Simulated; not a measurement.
# colour centres in nanodiamond models: computed trends

5 gas-phase species were relaxed and their properties computed with B3LYP-D3(BJ)/def2-SVP // PBE-D3(BJ)/def2-SVP. The level after // gave the geometry. B3LYP has the VWN-RPA correlation part, as in Gaussian.

Orbital energies are measured against the vacuum level. Of species computed in several spin states the table holds the lowest at the first level. In the def2 sets, heavy atoms carry core potentials.

A: NV- centre in C33NH36, multiplicity 3 (70 atoms, charge -1, multiplicity 3)
B: neutral vacancy in C34H36, multiplicity 3 (70 atoms, charge 0, multiplicity 3)
C: OV0 centre in C33OH36, multiplicity 3 (70 atoms, charge 0, multiplicity 3)
D: BV- centre in C33BH36, multiplicity 3 (70 atoms, charge -1, multiplicity 3)
E: neutral split-vacancy SnV centre in an H-ended diamond cluster, multiplicity 3 (55 atoms, charge 0, multiplicity 3)

| species | highest occupied spin orbital (eV) |
|---|---|
| A | 0.41 |
| B | -4.00 |
| C | -3.03 |
| D | -0.11 |
| E | -4.32 |

Caution for A: the highest occupied level lies above zero, a sign of self-interaction error and of too few diffuse functions. The range of orbital energies below leaves it out.

The highest occupied spin orbital runs from -4.32 eV (E) to -0.11 eV (D), a spread of 4.21 eV.

Derived quantity: triplet minus broken-symmetry singlet energy (relaxed triplet; unrestricted singlet at the geometry of the restricted one, not spin-projected), in kcal/mol. Level 1: B3LYP-D3(BJ)/def2-SVP // PBE-D3(BJ)/def2-SVP. Level 2: CAM-B3LYP-D3(BJ)/def2-SVP // PBE-D3(BJ)/def2-SVP. Level 3: PBE-D3(BJ)/def2-SVP.

```tsv
case	level 1	level 2	level 3
OV0 centre in C33OH36, multiplicity 3	-9.9	-10.6	-7.5
NV- centre in C33NH36, multiplicity 3	-9.4	-10.2	-6.9
BV- centre in C33BH36, multiplicity 3	-9.4	-10.3	-7.3
neutral split-vacancy SnV centre in an H-ended diamond cluster, multiplicity 3	-8.1	-10.2	-5.6
neutral vacancy in C34H36, multiplicity 3	-6.6	-7.3	-4.0
```

At level 1 the values run from -9.9 to -6.6 kcal/mol. Level 2 differs from level 1 by 1.0 kcal/mol on average, and the order of the cases changes. In bulk diamond the neutral vacancy has a multi-determinant singlet ground state, which one unprojected determinant does not describe, so its negative value here does not establish a triplet ground state.

Limits: lone species in the gas phase, one start for each with no search for lower structures at the DFT level, no frequency check at the DFT level, no zero-point, thermal or spin–orbit terms unless named. Members left out of the table because their bonds changed, their electronic state was unstable or doubtful, or their runs didn't finish: 6.

Codes: unnamed code.
